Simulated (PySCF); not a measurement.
# Bonding in `[SiH3][SiH2]N1CCCC1`

C₄H₁₃NSi₂.
SMILES with atom numbers: `[SiH3:1][SiH2:2][N:3]1[CH2:4][CH2:5][CH2:6][CH2:7]1` (hydrogens: H8, H9, H10 on Si1; H11, H12 on Si2; H13, H14 on C4; H15, H16 on C5; H17, H18 on C6; H19, H20 on C7)

Cartesian coordinates in Å at the GFN2-xTB level; atoms count from 1:
```
atom  x, y, z in Å
Si1    3.0808    0.4416    0.1866
Si2    1.3690   -0.9023   -0.5516
N3    -0.0442   -0.4949    0.3435
C4    -1.2832   -1.2155    0.1574
C5    -2.1710   -0.2932   -0.6976
C6    -1.5913    1.1114   -0.4535
C7    -0.4684    0.8679    0.5681
H8     3.2072    1.6816   -0.5910
H9     2.9878    0.8718    1.5848
H10    4.3646   -0.2491    0.0480
H11    1.2067   -0.8281   -2.0244
H12    1.5274   -2.3363   -0.2692
H13   -1.1083   -2.1841   -0.3057
H14   -1.7477   -1.3761    1.1392
H15   -2.0949   -0.5661   -1.7494
H16   -3.2164   -0.3642   -0.4020
H17   -2.3369    1.8093   -0.0767
H18   -1.1740    1.5203   -1.3734
H19   -0.8711    0.9476    1.5866
H20    0.3588    1.5693    0.4674
```

Bond orders from the PBE0/pcSseg-1 density (PySCF). The structure is a single GFN2-xTB conformer in the gas phase; no vibrational or solvent corrections.

**Question.** Where do the orders between heavy atoms depart from those drawn in the SMILES?

**Answer.** The largest departure is 0.080, at Si1–Si2 (drawn single, 0.920).

**Question.** Give the Mayer order of every bond between heavy atoms, beside its length.

**Answer.** 
```json
{"bond": "Si1–Si2", "drawn as": "single", "length (Å)": "2.298", "Mayer order": "0.920"}
{"bond": "Si2–N3", "drawn as": "single", "length (Å)": "1.722", "Mayer order": "0.964"}
{"bond": "N3–C4", "drawn as": "single", "length (Å)": "1.445", "Mayer order": "0.954"}
{"bond": "C4–C5", "drawn as": "single", "length (Å)": "1.539", "Mayer order": "1.025"}
{"bond": "C5–C6", "drawn as": "single", "length (Å)": "1.539", "Mayer order": "1.035"}
{"bond": "C6–C7", "drawn as": "single", "length (Å)": "1.538", "Mayer order": "1.021"}
{"bond": "C7–N3", "drawn as": "single", "length (Å)": "1.445", "Mayer order": "0.957"}
```

**Question.** And the bonds to hydrogen?

**Answer.** H–Si: 0.87 to 0.94 (5 bonds); C–H: 0.94 to 0.96 (8 bonds).

**Question.** Sum the orders of all bonds at each heavy atom with more than one neighbour and set the sums beside the valence in the SMILES.

**Answer.** Si1 3.725 (drawn 4), Si2 3.687 (drawn 4), N3 2.875 (drawn 3), C4 3.877 (drawn 4), C5 3.970 (drawn 4), C6 3.966 (drawn 4), C7 3.866 (drawn 4). Orders between atoms that aren't bonded are not in these sums.

The Mayer order sums products of elements of PS (density times overlap matrix) between the two atoms' basis functions, so it depends on the basis set.

The PBE0/pcSseg-1 NMR shielding run behind this (20 atoms in its input) took 70 s on one thread (processor not recorded).
